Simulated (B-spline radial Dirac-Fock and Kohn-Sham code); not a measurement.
7s photoionisation of Fl near threshold

System: the free flerovium atom, configuration [Rn] 5f14 6d10 7s2 7p2 (predicted ground configuration). The computed 7s threshold is 18.47 eV; without correlation, outer thresholds are uncertain by 1 to 2 eV. With an open shell the threshold is an average over the terms of the final ion.

Model: a relativistic central-field model (Hartree-Slater potential of the initial state, Latter tail, multipole expansion of the photon field, Dirac-Fock thresholds). Program: an atomic code on a B-spline grid. Interchannel coupling and autoionising resonances are not included, so magnitudes near threshold are approximate.

Problem. How do σ and β run from threshold to 400 eV kinetic energy?

Solution. The cross section shows no minimum in this range. It is largest at the lowest energy, 6.93 Mb. β ranges from -0.61 (at 204.6 eV) to 1.06.

```csv
kinetic energy (eV),σ (Mb),β
1.5,6.93,1.06
2.3,5.97,1.04
3.7,4.82,1.01
5.7,3.58,0.95
9.0,2.41,0.85
14.0,1.46,0.71
21.9,0.800,0.49
34.2,0.415,0.26
53.5,0.194,-0.04
83.7,0.0857,-0.31
130.9,0.0385,-0.50
204.6,0.0171,-0.61
319.9,0.00771,-0.57
```
